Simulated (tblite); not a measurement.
NO, charge -1, triplet, at a GFN2-xTB geometry (a state made from the parent by changing its charge; the spin is typed, not shown lowest); GFN1-xTB in tblite.

tblite was given this input:
```
$ tblite run mol.xyz --method gfn1 --charge -1 --spin 2 --json tblite.json --no-restart

# file mol.xyz
2

N     -0.00000000    -0.00000000    -0.69049268
O      0.00000000     0.00000000     0.60418109
```

Question: What does tblite print? Leave out banner, timings and long lists.

Answer: 
```
xTB calculator
 | screened Coulomb repulsion
 | Coulomb electrostatics
 |  * isotropic Klopman-Ohno-Mataga-Nishimoto electrostatics
 |  * onsite third-order electrostatics
 | DFT-D3(BJ) dispersion correction

halogen bonding energy    0.0000000000000E+00 Eh
repulsion energy          9.3888976770567E-03 Eh
dispersion energy        -1.2489286851896E-04 Eh
number of electrons       1.2000000000000E+01 e
integral cutoff           1.6413204039796E+01 bohr

------------------------------------------------------------
  cycle        total energy    energy error   density error
------------------------------------------------------------
      1     -7.913916655876  -7.9231807E+00   4.1557762E-01
      2     -7.922324765550  -8.4081097E-03   2.4393166E-01
      3     -7.922655051963  -3.3028641E-04   1.1658454E-01
      4     -7.923358580979  -7.0352902E-04   2.7755471E-03
      5     -7.923361380002  -2.7990224E-06   1.2058736E-04
      6     -7.923361382985  -2.9830103E-09   1.3900851E-05
------------------------------------------------------------

electronic energy        -7.9326253877931E+00 Eh
total energy             -7.9233613829845E+00 Eh

Post processing:
 | Mayer-Wiberg bond orders

[Info] JSON dump of results written to 'tblite.json'
```
